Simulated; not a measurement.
All-electron atom: Se I in [Ar] 3d9.75 4s2 4p4 4f0.25 (fractional occupations, a model configuration).

Method: scalar-relativistic Kohn-Sham, LDA (Slater exchange, Perdew-Zunger correlation), spin-polarised, spherical densities, finite nucleus; open shells are filled with parallel spins first; Fermi nuclear charge, rms radius 4.14 fm; computed with a radial shooting solver on a logarithmic mesh with Libxc functionals.

Energy parts (eV):
part                       energy
total                  -66022.483
kinetic                 67347.500
electron-nucleus      -159100.815
Hartree                 28027.089
exchange-correlation    -2296.258

Orbitals (lengths in bohr, moments of r in powers of bohr; r(max) is where P^2 peaks; r(90%) holds 90 % of the orbital's charge):
| orbital | occ. | eigenvalue (eV) | <r> | r(90%) | r(max) | <r^2> |
|---|---|---|---|---|---|---|
| 1s up | 1 | -12489.16 | 0.04414 | 0.0789 | 0.02884 | 0.002623 |
| 1s down | 1 | -12489.04 | 0.04414 | 0.0789 | 0.02884 | 0.002623 |
| 2s up | 1 | -1610.827 | 0.1963 | 0.303 | 0.1647 | 0.04542 |
| 2s down | 1 | -1610.509 | 0.1962 | 0.303 | 0.1647 | 0.04541 |
| 2p up | 3 | -1419.019 | 0.1713 | 0.280 | 0.1317 | 0.03592 |
| 2p down | 3 | -1418.725 | 0.1713 | 0.280 | 0.1317 | 0.03591 |
| 3s up | 1 | -218.0785 | 0.5741 | 0.856 | 0.5023 | 0.3796 |
| 3s down | 1 | -217.5723 | 0.5741 | 0.856 | 0.5024 | 0.3795 |
| 3p up | 3 | -158.0694 | 0.5888 | 0.901 | 0.4998 | 0.4068 |
| 3p down | 3 | -157.5481 | 0.5886 | 0.901 | 0.4999 | 0.4065 |
| 3d up | 5 | -58.6874 | 0.6259 | 1.04 | 0.4497 | 0.4894 |
| 3d down | 4.75 | -58.1044 | 0.6246 | 1.04 | 0.4498 | 0.4868 |
| 4s up | 1 | -20.7243 | 1.754 | 2.62 | 1.487 | 3.531 |
| 4s down | 1 | -19.3335 | 1.761 | 2.64 | 1.482 | 3.566 |
| 4p up | 3 | -9.4604 | 2.184 | 3.36 | 1.756 | 5.590 |
| 4p down | 1 | -8.1780 | 2.236 | 3.48 | 1.763 | 5.903 |
| 4d up | 0 | -0.2573 | 35.50 | 46.9 | 34.85 | 1339 |
| 4d down | 0 | -0.2386 | 35.68 | 47.3 | 34.95 | 1355 |
| 4f up | 0.25 | -0.1865 | 39.13 | 50.5 | 37.92 | 1609 |
| 4f down | 0 | -0.1686 | 39.58 | 51.3 | 38.29 | 1649 |
| 5s up | 0 | -1.4066 | 5.919 | 9.01 | 4.827 | 40.83 |
| 5s down | 0 | -1.2179 | 6.291 | 9.63 | 5.066 | 46.34 |

The highest occupied level is 4f up at -0.186 eV. The configuration is held as typed, so some empty levels lie below it. The electron density at the nucleus is 4.009e+04 e/bohr^3 (large components only). The spin density at the nucleus is -0.3868 e/bohr^3 (1s -0.1864, 2s -0.2606, 3s 0.1579, 4s -0.0976). Spin moment in Bohr magnetons: 2.5. Summed over all electrons, <r^2> = 440.3 bohr^2, which gives a Langevin (diamagnetic) susceptibility term of -349 x 10^-6 cm^3/mol. The density falls to 0.001 e/bohr^3 at r = 4.15 bohr.

The run behind this took 0.28 s of wall time on one thread (processor not recorded).
